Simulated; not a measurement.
Geometry optimisation, DFT PBE-D3(BJ), scalar-relativistic, plane waves, PAW.

The input (input.yaml):

```yaml
accuracy: low
crystal:
  lattice:
    - [7.67918, 0.0, 0.0]
    - [3.83959, 6.650365, 0.0]
    - [0.0, 0.0, 19.868765]
  atoms:
    - { symbol: H, position: [0.1666667, 0.1666667, 0.0503303] }
    - { symbol: H, position: [0.6666667, 0.1666667, 0.0503303] }
    - { symbol: H, position: [0.1666667, 0.6666667, 0.0503303] }
    - { symbol: H, position: [0.6666667, 0.6666667, 0.0503303] }
    - { symbol: Si, position: [0.1666667, 0.1666667, 0.1258256] }
    - { symbol: Si, position: [0.6666667, 0.1666667, 0.1258256] }
    - { symbol: Si, position: [0.1666667, 0.6666667, 0.1258256] }
    - { symbol: Si, position: [0.6666667, 0.6666667, 0.1258256] }
    - { symbol: Si, position: [-0.1666667, 0.3333333, 0.1652721] }
    - { symbol: Si, position: [0.3333333, 0.3333333, 0.1652721] }
    - { symbol: Si, position: [-0.1666667, 0.8333333, 0.1652721] }
    - { symbol: Si, position: [0.3333333, 0.8333333, 0.1652721] }
    - { symbol: Si, position: [-0.1666667, 0.3333333, 0.2836116] }
    - { symbol: Si, position: [0.3333333, 0.3333333, 0.2836116] }
    - { symbol: Si, position: [-0.1666667, 0.8333333, 0.2836116] }
    - { symbol: Si, position: [0.3333333, 0.8333333, 0.2836116] }
    - { symbol: Si, position: [0.0, 0.0, 0.3230581] }
    - { symbol: Si, position: [0.5, 0.0, 0.3230581] }
    - { symbol: Si, position: [0.0, 0.5, 0.3230581] }
    - { symbol: Si, position: [0.5, 0.5, 0.3230581] }
    - { symbol: H, position: [0.5, 0.0, 0.3960369] }
    - { symbol: H, position: [0.0, 0.5, 0.3960369] }
    - { symbol: H, position: [0.5, 0.5, 0.3960369] }
    - { symbol: Al, position: [0.3442739, 0.3294175, 0.4121426], spin: 1.0 }
    - { symbol: Cl, position: [0.3205681, 0.6100475, 0.4277702] }
    - { symbol: Cl, position: [0.0873576, 0.3057083, 0.4277702] }
    - { symbol: Cl, position: [0.6248961, 0.0724967, 0.4277702] }
magnetization:
  spin_polarized: true
basis:
  ecutwfc: 420.0
kpoints:
  mp_grid: { grid: [2, 2, 1] }
hamiltonian:
  xc: pbe
  dispersion: d3bj
  pseudopotentials: { kind: paw, paw: { folder: soft_1 } }
scf:
  occupations: { method: fermi_dirac, width: 0.02 }
  lower_state_search: "off"
relax:
  f_tol: 0.08
  max_steps: 25
  adjacent_minimum: "off"
  constraints: [{ sites: [0, 1, 2, 3, 4, 5, 6, 7] }]
output:
  write_density: true
  write_potential: true
  elf: true
  volumetric_format: npy
```

Launched with:

```bash
$ dft run input.yaml --threads 2 --pin off --max-ram 5120MiB --backend cpu --events-out ev --progress --plain --runs-dir out
```

**Question.** Where does it end, and by what steps?

**Answer.** The run converged. The force dipped under the threshold on the way, but the program's further checks kept it going. Limits of this set-up: coarse k mesh, thin slab, slab without dipole correction, low accuracy level. After 15 steps the energy has fallen by 11.342 eV; Cl25 moved furthest, 1.83 Å. Parted: Si14–Al24 (2.55 → 4.37 Å), Si20–Cl25 (2.40 → 4.27 Å), H21–Cl27 (1.47 → 3.07 Å), H22–Cl26 (1.44 → 3.09 Å), H23–Cl25 (1.36 → 3.07 Å).

```csv
step,energy less start (eV),largest force component (eV/Å),accepted
0,0.0000,7.385,yes
1,-5.3360,4.439,yes
2,-8.2518,2.112,yes
3,-9.7488,1.197,yes
4,-10.4642,1.144,yes
5,-10.8375,0.707,yes
6,-11.0033,0.499,yes
7,-11.1022,0.286,yes
8,-11.1746,0.283,yes
9,-11.2353,0.210,yes
10,-11.2852,0.076,yes
11,-11.2852,0.076,yes
12,-11.3254,0.148,yes
13,-11.3378,0.269,yes
14,-11.3424,0.057,yes
15,-11.3424,0.057,yes
```

```xyz
27
Lattice="7.6792 0.0000 0.0000 3.8396 6.6504 0.0000 0.0000 0.0000 19.8688" Properties=species:S:1:pos:R:3
H 1.920 1.108 1.000
H 5.759 1.108 1.000
H 3.840 4.434 1.000
H 7.679 4.434 1.000
Si 1.920 1.108 2.500
Si 5.759 1.108 2.500
Si 3.840 4.434 2.500
Si 7.679 4.434 2.500
Si 0.000 2.218 3.253
Si 3.840 2.217 3.257
Si 1.919 5.541 3.253
Si 5.760 5.541 3.253
Si 0.001 2.215 5.600
Si 3.837 2.214 5.601
Si 1.919 5.544 5.601
Si 5.760 5.547 5.600
Si -0.001 -0.001 6.303
Si 3.841 -0.002 6.357
Si 1.918 3.326 6.349
Si 5.759 3.328 6.342
H 3.847 -0.009 7.855
H 1.908 3.327 7.848
H 5.763 3.339 7.840
Al 3.855 2.206 9.967
Cl 3.841 4.290 10.036
Cl 2.057 1.150 10.036
Cl 5.669 1.177 10.023
```

Whether the end is a true minimum wasn't checked by a vibrational analysis.

The run took 6 min on 2 threads of Intel(R) Xeon(R) Platinum 8259CL CPU @ 2.50GHz (Skylake/Cascade Lake), with other jobs on the host, peak memory 1.7 GiB.
